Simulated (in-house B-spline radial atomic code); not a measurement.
The outermost shell (largest non-relativistic mean radius) with and without relativity; Dirac values are averaged over j. Computed with an all-electron radial atomic-structure program (B-spline basis): non-relativistic Hartree-Fock and Dirac-Hartree-Fock, averages of the configuration (point nuclei without relativity, finite nuclei with it).

For ions that NIST doesn't list, the configuration is carried over from the isoelectronic series.

| ion | configuration | outermost shell | radius non-relativistic (bohr) | radius Dirac (bohr) | radius change (%) | level non-relativistic (eV) | level Dirac (eV) | spin-orbit splitting (eV) |
| --- | --- | --- | --- | --- | --- | --- | --- | --- |
| Ne3+ | [He] 2s2 2p3 | 2s | 0.79637 | 0.79509 | -0.16037 | -117.076 | -117.27 | - |
| P3+ | [Ne] 3s2 | ? | ? | ? | ? | ? | ? | ? |
| Zn3+ | [Ar] 3d9 | 3d | 0.80648 | 0.80966 | 0.39523 | -63.245 | -62.793 | 0.43749 |
| Br3+ | [Ar] 3d10 4s2 4p2 | ? | ? | ? | ? | ? | ? | ? |
| Kr3+ | [Ar] 3d10 4s2 4p3 | 4p | 1.6839 | 1.6755 | -0.49985 | -49.211 | -49.344 | 0.88747 |
| Sn3+ | [Kr] 4d10 5s1 | ? | ? | ? | ? | ? | ? | ? |
| Xe3+ | [Kr] 4d10 5s2 5p3 | 5p | 2.0502 | 2.0259 | -1.1846 | -41.528 | -41.842 | 1.7119 |
| Tb3+ | [Xe] 4f8 | 5p | 1.5555 | 1.5141 | -2.6571 | -57.721 | -59.286 | 5.1009 |
| Ac3+ | [Xe] 4f14 5d10 6s2 6p6 | 6p | 1.9921 | 1.9205 | -3.5924 | -45.547 | -46.936 | 7.7046 |
| Th3+ | [Rn] 5f1 | 6p | 1.9475 | 1.8671 | -4.1311 | -46.784 | -48.747 | 8.4648 |
| Am3+ | [Rn] 5f6 | 6p | 1.7808 | 1.6741 | -5.9928 | -51.606 | -55.679 | 12.48 |
| Bh3+ | [Rn] 5f14 6d4 | 6d | 1.8446 | 1.8998 | 2.9959 | -37.711 | -35.572 | 1.7705 |
| Rg3+ | [Rn] 5f14 6d6 7s2 | 7s | 2.7245 | 2.1999 | -19.255 | -31.974 | -41.191 | - |

Question: Fill in the row of P3+.

Answer: outermost shell: 3s; radius non-relativistic (bohr): 1.6962; radius Dirac (bohr): 1.6919; radius change (%): -0.24786; level non-relativistic (eV): -49.883; level Dirac (eV): -50.003.

Question: Fill in the row of Br3+.

Answer: outermost shell: 4p; radius non-relativistic (bohr): 1.79; radius Dirac (bohr): 1.7815; radius change (%): -0.47378; level non-relativistic (eV): -45.541; level Dirac (eV): -45.656; spin-orbit splitting (eV): 0.70495.

Question: Fill in the row of Sn3+.

Answer: outermost shell: 5s; radius non-relativistic (bohr): 2.2551; radius Dirac (bohr): 2.177; radius change (%): -3.4654; level non-relativistic (eV): -37.954; level Dirac (eV): -39.426.

Time and hardware: 26 timed runs behind this took 0.03 to 2.3 s of wall time each (median 0.47 s), on one thread (processor not recorded).
